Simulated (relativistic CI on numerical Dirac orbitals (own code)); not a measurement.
# Inner-shell lines of La⁴²⁺

These numbers are calculated, not measured: Dirac-Coulomb-Breit CI, KLI orbitals optimised for each configuration, a model potential for QED, valence Slater integrals scaled by 0.9 (own radial code, finite nucleus).

Configuration list (outside the closed core 1s2 2p6): 2s2 3s2 3p3, 2s 3s2 3p4, 2s 3s2 3p3 4p, 2s 3s 3p4 4p, 2s2 3s 3p4, 2s 3s 3p5. Levels of other configurations are missing.

The table holds the strongest lines. The upper levels have an inner-shell vacancy. Auger decay, open to those above the ionisation limit, is not computed, and radiative decays to configurations outside the model are missing too. Absolute energies can be off by a few tenths of a per cent, and at this charge the scaling can make term splittings too narrow, so close lines can change order. LS names give the leading component, which can be well under half, for lower levels too. Brackets number the levels in order of energy.

```
E (eV)                      Upper                    Lower   A (s⁻¹)  gA (s⁻¹)
5461.9     2s 3s2 3p4 4P_5/2 [14]  2s2 3s2 3p3 2D°_5/2 [3]  6.26e+13  3.76e+14
5466.0     2s 3s2 3p4 2D_5/2 [19]  2s2 3s2 3p3 2P°_3/2 [5]  1.00e+14  6.03e+14
5467.2     2s 3s2 3p4 2P_3/2 [15]  2s2 3s2 3p3 2D°_5/2 [3]  1.31e+14  5.25e+14
5470.3     2s 3s2 3p4 4P_5/2 [14]  2s2 3s2 3p3 4S°_3/2 [2]  7.83e+13  4.70e+14
5564.9     2s 3s2 3p4 2D_3/2 [20]  2s2 3s2 3p3 2P°_1/2 [4]  8.26e+13  3.30e+14
5568.4     2s 3s 3p5 2P°_1/2 [24]    2s2 3s 3p4 2P_3/2 [8]  2.44e+14  4.87e+14
5569.9     2s 3s2 3p4 2P_3/2 [15]  2s2 3s2 3p3 2P°_3/2 [1]  2.41e+14  9.65e+14
5570.7     2s 3s 3p5 4P°_5/2 [22]    2s2 3s 3p4 4P_5/2 [6]  1.38e+14  8.28e+14
5572.8     2s 3s2 3p4 2D_5/2 [19]  2s2 3s2 3p3 2D°_5/2 [3]  1.29e+14  7.73e+14
5573.5     2s 3s2 3p4 4P_3/2 [17]  2s2 3s2 3p3 4S°_3/2 [2]  1.13e+14  4.52e+14
5575.6     2s 3s2 3p4 2D_3/2 [20]  2s2 3s2 3p3 2D°_5/2 [3]  1.73e+14  6.94e+14
5575.7     2s 3s2 3p4 2S_1/2 [21]  2s2 3s2 3p3 2P°_3/2 [5]  2.63e+14  5.26e+14
5577.7     2s 3s 3p5 2P°_3/2 [27]   2s2 3s 3p4 2D_5/2 [10]  1.87e+14  7.50e+14
5578.0     2s 3s2 3p4 2P_1/2 [18]  2s2 3s2 3p3 4S°_3/2 [2]  2.00e+14  3.99e+14
5582.2     2s 3s 3p5 2P°_3/2 [23]    2s2 3s 3p4 4P_5/2 [6]  1.66e+14  6.64e+14
7069.4  2s 3s 3p4 4p 4P°_5/2 [88]    2s2 3s 3p4 4P_5/2 [6]  5.89e+13  3.53e+14
7074.2  2s 3s 3p4 4p 4D°_7/2 [91]    2s2 3s 3p4 4P_5/2 [6]  4.12e+13  3.29e+14
7076.9  2s 3s2 3p3 4p 2D_5/2 [36]  2s2 3s2 3p3 2P°_3/2 [1]  7.13e+13  4.28e+14
7080.2  2s 3s2 3p3 4p 2F_7/2 [61]  2s2 3s2 3p3 2D°_5/2 [3]  5.13e+13  4.10e+14
7081.3  2s 3s2 3p3 4p 2D_5/2 [93]  2s2 3s2 3p3 2P°_3/2 [5]  6.37e+13  3.82e+14
```

Time and hardware: the run behind this needed 0.29 s on one thread (processor not recorded).
